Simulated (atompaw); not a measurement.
## u(r) = r·R(r): atom against pseudo-atom (protactinium)

Columns: radius, all-electron u(r) and pseudo u(r) of the 6d shell (level -3.55 eV) of protactinium in the configuration [Xe] 4f14 5d10 5f2 6s2 6p6 6d1 7s1 7p1; LDA (PW92), scalar-relativistic, PAW (atompaw) scheme, atompaw 4.2.0.5.

```
r (bohr)  all-electron  pseudo
   0.115       -0.0969  0.0004
   0.231        0.1495  0.0030
   0.346        0.1207  0.0097
   0.462       -0.0663  0.0225
   0.577       -0.2168  0.0423
   0.692       -0.2741  0.0698
   0.808       -0.2482  0.1054
   0.923       -0.1690  0.1477
   1.038       -0.0632  0.1961
   1.154        0.0515  0.2492
   1.269        0.1611  0.3043
   1.385        0.2612  0.3600
   1.500        0.3472  0.4134
   1.615        0.4190  0.4629
   1.731        0.4777  0.5072
   1.846        0.5232  0.5442
   1.962        0.5578  0.5740
   2.077        0.5823  0.5955
   2.192        0.5986  0.6095
   2.308        0.6078  0.6166
   2.423        0.6111  0.6177
   2.538        0.6096  0.6139
   2.654        0.6042  0.6065
   2.769        0.5956  0.5965
   2.885        0.5845  0.5846
   3.000        0.5715  0.5715
```

(1) How many radial nodes do the two functions have?

(2) Where does each function peak?

(3) Is the pseudo-wave norm-conserving?

Results:

(1) The all-electron 6d function has n − l − 1 = 3; the pseudo-wave has 0, since the states of the same l below it are removed with the core.

(2) Outermost all-electron maximum near 2.42 bohr, pseudo maximum near 2.42 bohr (to the table’s step).

(3) No, it belongs to a PAW set: the norm inside the radius is not constrained, and the difference is carried by the augmentation charge.

Timing: the atompaw run behind this needed 9.8 s (wall time) on one thread (processor not recorded).
